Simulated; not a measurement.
Values are calculated unless marked as measured or tabulated.
Am34+, 61 electrons, occupied as [Kr] 4d10 4f14 5s1. Level of theory: scalar-relativistic Kohn-Sham, r2SCAN, spin-polarised, spherical densities, finite nucleus; open shells are filled with parallel spins first (spin-orbit coupling, left out, can overturn this in heavy ions); meta-GGA in the generalised Kohn-Sham scheme; Fermi nuclear charge, rms radius 5.9048 fm (a radial shooting solver on a logarithmic mesh with Libxc functionals).

Radial electron density D(r) = 4 pi r^2 rho(r):

```
   r/bohr * D(r) (the largest magnitude, 186, reaches the edge; | marks zero)
  0.00169 |             *
 0.002183 |                  *
  0.00282 |                       *
 0.003642 |                             *
 0.004705 |                                  *
 0.006127 |                                       *
 0.007914 |                                        *
  0.01022 |                                       *
  0.01321 |                                    *
  0.01706 |                                   *
  0.02204 |                                      *
  0.02846 |                                               *
  0.03706 |                                                      *
  0.04788 |                                                    *
  0.06185 |                                             *
  0.07989 |                                            *
   0.1032 |                                                   *
   0.1333 |                                                 *
   0.1736 |                                   *
   0.2242 |                                 *
   0.2896 |                                     *
   0.3741 |                          *
   0.4833 |          *
   0.6243 |  *
   0.8129 *
     1.05 *
    1.356 *
```

D(r) has 4 maxima, at r = 0.00804, 0.0405, 0.115, 0.283 bohr, and minima at 0.0165, 0.0720, 0.205 bohr, inside which lie 1.84, 10.83, 30.65 electrons.

Time and hardware: the run behind this needed 0.23 s (wall time) on one thread (processor not recorded).
